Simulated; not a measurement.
`[SiH3][C](=S)[GeH3]` + `OC(O)(O)F` → `OC(O)(F)O[SiH3]` + `S=[CH][GeH3]`  (ligand exchange at the Si–C bond)

Calculated with an electronic-structure code (gas phase, PBE0-D4/def2-TZVP geometries, no zero-point term in ΔE). CBS: MP2 limit from def2 TZ/QZ plus the TZ coupled-cluster correction, frozen cores. For Ge outer-core shells are correlated without core-valence functions, which leaves a few kJ/mol of doubt a bond. Scalar relativity is left out up to krypton. Each species was taken in one conformer, which may not be the lowest.

`[SiH3][C](=S)[GeH3]`:

Cartesian coordinates in Å:
```
Si -1.620 -0.382 -0.382
C -0.106 0.693 -0.032
S -0.305 2.298 -0.076
Ge 1.682 -0.035 0.392
H -2.188 0.012 -1.694
H -1.255 -1.824 -0.407
H -2.615 -0.148 0.696
H 2.678 0.543 -0.622
H 1.678 -1.572 0.315
H 2.051 0.416 1.811
```

`OC(O)(O)F`:

Z-matrix (Å, degrees):
```
C
O 1 1.361
O 1 1.384 2 113.5
O 1 1.361 2 105.9 3 125.2
F 1 1.366 2 110.3 3 -115.4
H 2 0.963 1 107.2 3 55.3
H 3 0.963 1 106.7 2 60.5
H 4 0.963 1 107.2 2 179.6
```

`OC(O)(F)O[SiH3]`:

Z-matrix (Å, degrees):
```
C
O 1 1.368
F 1 1.363 2 104.8
O 1 1.379 2 113.5 3 -118.1
O 1 1.355 2 111.5 3 119.4
H 2 0.962 1 107.4 3 -163.4
H 4 0.963 1 108.2 2 57.4
Si 5 1.673 1 123.9 2 162.0
H 8 1.480 5 103.7 1 164.6
H 8 1.481 5 110.8 1 -77.4
H 8 1.481 5 110.7 1 45.6
```

`S=[CH][GeH3]`:

Cartesian coordinates in Å:
```
S 2.352 -0.384 0.358
C 0.993 0.470 0.277
Ge -0.758 -0.279 -0.196
H 1.026 1.542 0.496
H -1.733 -0.024 0.967
H -1.286 0.452 -1.442
H -0.594 -1.777 -0.461
```

```
              species  SCS-MP2/def2-QZVPP energy (Eh)
`[SiH3][C](=S)[GeH3]`                     -2804.22920
          `OC(O)(O)F`                      -365.03972
    `OC(O)(F)O[SiH3]`                      -655.33149
       `S=[CH][GeH3]`                     -2513.97199
```

Work out ΔE.

ΔE = (-655.33149) + (-2513.97199) − (-2804.22920) − (-365.03972) = -0.03456 Eh = -90.7 kJ/mol. CCSD(T)/CBS gives -86.4 kJ/mol.

Largest T1 diagnostic among the species: 0.014.

In def2-TZVPP, CCSD(T) changes the Hartree–Fock value by +23.7 kJ/mol (the triples alone add +4.3 kJ/mol) and MP2 changes it by +25.1 kJ/mol. The D4 term adds +3.9 kJ/mol with B3LYP and +2.0 kJ/mol with PBE0; it sums over pairs of atoms, weighted by their polarisabilities, and B3LYP, whose exchange is more repulsive, gets the larger term.

B3LYP here is the variant with VWN-RPA as its local correlation; programs differ in this.

Wall times of runs on species here (7 to 11 atoms): PBE0-D4/def2-TZVPP single point (4 runs), 1.6 to 4 s each on 2 to 4 threads; MP2/def2-QZVPP single point (4 runs), 12 to 29 s each on 2 to 4 threads; PBE0-D4/def2-TZVP relaxation (4 runs), 17 to 96 s each on 2 to 4 threads; CCSD(T)/def2-TZVPP single point (4 runs), 31 s to 2.8 min each on 2 to 4 threads; PBE0-D4/def2-TZVP vibrational analysis (2 runs), 61 s to 1.7 min each on 2 threads. They ran on Arm Neoverse V1 or Intel Xeon 6975P-C. The hosts were shared, and the program was a development build.
